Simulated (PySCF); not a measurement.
silicon monosulfide (SSi), singlet, geometry from GFN2-xTB.

The PySCF input:
```python
from pyscf import gto, scf, dft, solvent

mol = gto.M(
    atom='''
Si   -0.00000000   -0.00000000   -1.06660322
S     0.00000000    0.00000000    0.93327782
''',
    basis='6-31g',
    verbose=4,
)

mf = dft.RKS(mol)
mf.xc = 'b3lyp'
mf = mf.PCM()
mf.with_solvent.method = 'IEF-PCM'
mf.with_solvent.eps = 4.7113
mf.with_solvent.vdw_scale = 1.1
mf.kernel()
```

Question: What Mulliken (on the basis functions themselves) charges in atom order does PySCF with B3LYP/6-31G, IEF-PCM(chloroform) give?

Answer: Si1 0.42, S2 -0.42

Question: Estimate the dipole moment that B3LYP/6-31G, IEF-PCM(chloroform) returns for this input.

Answer: 3.11 D
